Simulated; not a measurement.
Coupled-cluster diagnostics for Be(CN)2 (BeC2N2).

Geometry of the singlet (B3LYP-D4/def2-TZVP):

```xyz
5

Be   -0.0079   -0.0037    0.0000
C     0.4537   -0.9854    1.2346
N     0.7849   -1.6752    2.0988
C    -0.4595    0.9840   -1.2335
N    -0.7711    1.6803   -2.0998
```

Correlated methods freeze 4 core orbitals.

**Question.** Estimate the CCSD(T) correlation energy, the shares of MP2 and (T), T1 and the reference's ⟨S²⟩ for: charge 0, singlet, own geometry in def2-TZVPP; charge 1, doublet, vertical in def2-TZVPP; and the rough time on 4 threads of Arm Neoverse V1 on a shared host.

**Answer.** 
```tsv
state	basis	correlation (eV)	MP2 share (%)	(T) share (%)	T1	⟨S²⟩ (pure)	wall time
charge 0, singlet, own geometry	def2-TZVPP	-20.854	94.3	5.0	0.014	0.00 (0.00)	9 s
charge 1, doublet, vertical	def2-TZVPP	-19.219	91.4	4.7	0.028	0.79 (0.75)	68 s
```
Customary marks for T1 are 0.02 (closed shells), 0.045 (open shells) and about 0.05 (3d metals). T1 exceeds 0.02 in 1 of 2 rows and 0.045 in 0; the higher it lies, the less the single-reference result can be trusted.
